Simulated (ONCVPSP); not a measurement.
## Au (Z = 79): ONCV pseudisation with PBEsol, scalar-relativistic reference atom.

The input file (ONCVPSP 4.0.1):

```
# ATOM AND REFERENCE CONFIGURATION
# atsym  z   nc   nv     iexc    psfile
  Au 79.00   10    4  -116133      upf
#
#   n    l    f
    1    0    2.00
    2    0    2.00
    2    1    6.00
    3    0    2.00
    3    1    6.00
    3    2   10.00
    4    0    2.00
    4    1    6.00
    4    2   10.00
    4    3   14.00
    5    0    2.00
    5    1    6.00
    5    2   10.00
    6    0    1.00
#
# PSEUDOPOTENTIAL AND OPTIMIZATION
# lmax
    2
#
#   l,   rc,      ep,       ncon, nbas, qcut
    0    1.25    0.00    4    9   12.60
    1    1.50    0.00    4    8   10.50
    2    1.60    0.00    3    6    6.60
#
# LOCAL POTENTIAL
# lloc, lpopt,  rc(5),   dvloc0
    4    5    1.20    6.00
#
# VANDERBILT-KLEINMAN-BYLANDER PROJECTORs
# l, nproj, debl
    0    2    2.50
    1    2    1.10
    2    1    0.40
#
# MODEL CORE CHARGE
# icmod, fcfact, rcfact
    3    4.50    1.55
#
# LOG DERIVATIVE ANALYSIS
# epsh1, epsh2, depsh
   -5.00    5.00    0.04
#
# OUTPUT GRID
# rlmax, drl
    6.00    0.01
#
# TEST CONFIGURATIONS
# ncnf
    4
# nvcnf
#   n    l    f
    4
    5    0    2.00
    5    1    6.00
    5    2   10.00
    6    0    0.00
#
    4
    5    0    2.00
    5    1    6.00
    5    2    9.00
    6    0    0.00
#
    4
    5    0    2.00
    5    1    6.00
    5    2    8.00
    6    0    0.00
#
    5
    5    0    2.00
    5    1    6.00
    5    2    9.00
    6    0    1.00
    6    1    1.00
#
```

Command:

```bash
oncvpsp.x < Au.dat > Au.out
```

Output (shortened: citation, most of the input echo, consistency checks and plot data are left out):

```
ONCVPSP  (Optimized Norm-Conservinng Vanderbilt PSeudopotential)
scalar-relativistic version 4.0.1

#   n    l    f        energy (Ha)
    1    0    2.00    -2.9678793E+03
    2    0    2.00    -5.2365390E+02
    2    1    6.00    -4.5268954E+02
    3    0    2.00    -1.2358815E+02
    3    1    6.00    -1.0301015E+02
    3    2   10.00    -8.1038059E+01
    4    0    2.00    -2.6811814E+01
    4    1    6.00    -2.0064979E+01
    4    2   10.00    -1.1971054E+01
    4    3   14.00    -2.9837621E+00
    5    0    2.00    -3.9850031E+00
    5    1    6.00    -2.1977889E+00
    5    2   10.00    -2.5363718E-01
    6    0    1.00    -2.1316589E-01

Reference configufation results
  iterations    25
  all-electron total energy (Ha)   -1.90066135D+04

Begin loop to  construct optimized pseudo wave functions
and semi-local pseudopoentials for all angular momenta

Calculating optimized projector #   1

 for l=   0

    Fraction of norm inside rc  0.863674
    Optimizing pswf for qcut=  12.58 a_B^-1,  ecut=  79.17 Ha
    Residual kinetic energy error=  1.62D-08 Ha
 ERROR pspot:  first pseudo wave function has node,          program will stop
 ERROR pspot: try changing psp parameters for this l
```

The run stopped because the optimised pseudo-wave of the first projector has a node, so the radial equation cannot be inverted for a potential.

The run took about 0.44 s on one core of a shared server CPU.
